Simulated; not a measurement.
Neutral berkelium inside a hard spherical wall (all orbitals vanish at R), configuration held at [Rn] 5f9 7s2 and not refilled when levels cross. Method: scalar-relativistic Kohn-Sham, LDA (Slater exchange, Perdew-Wang correlation), spin-polarised, spherical densities, point nucleus; open shells are filled with parallel spins first (spin-orbit coupling, left out, can overturn this in heavy ions); computed with a radial shooting solver on a logarithmic mesh with Libxc functionals. Eigenvalues in eV for spin up, with the zero of energy where the potential of the charges vanishes at infinity; a dash marks a level that is unbound or too diffuse for the functional's potential to be trusted. A positive occupied level is held by the wall or, in an anion where self-interaction has pushed it up, behind a barrier. The pressure on the wall is -dE/dV.

R (bohr)	E (hartree)	kinetic (hartree)	e(6s)	e(6p)	e(5f)	e(7s)	e(6d, empty)	e(7p, empty)	pressure (GPa)
free	-32061.9256	38714.596	-55.739	-24.682	-4.768	-4.254	-1.277	-0.984	0
20	-32061.9256	38714.596	-55.739	-24.682	-4.768	-4.254	-1.277	-0.983	< 0.0001
10	-32061.9238	38714.615	-55.625	-24.569	-4.655	-4.159	-1.148	-0.602	0.0419
8	-32061.9125	38714.701	-55.220	-24.172	-4.257	-3.773	-0.720	0.336	0.473
6	-32061.8307	38715.150	-53.788	-22.801	-2.836	-1.944	0.900	3.940	6.22
4	-32061.0460	38718.704	-48.098	-17.544	3.090	9.685	8.498	22.998	167
2.5	-32052.4386	38753.676	-21.965	11.559	32.553	88.825	51.492	126.67	6880
2	-32034.7921	38817.619	14.096	57.675	68.556	206.52	115.68	265.91	36300

Time and hardware: 8 timed runs behind this needed 0.33 to 0.41 s of wall time each (median 0.38 s), on one thread (processor not recorded).
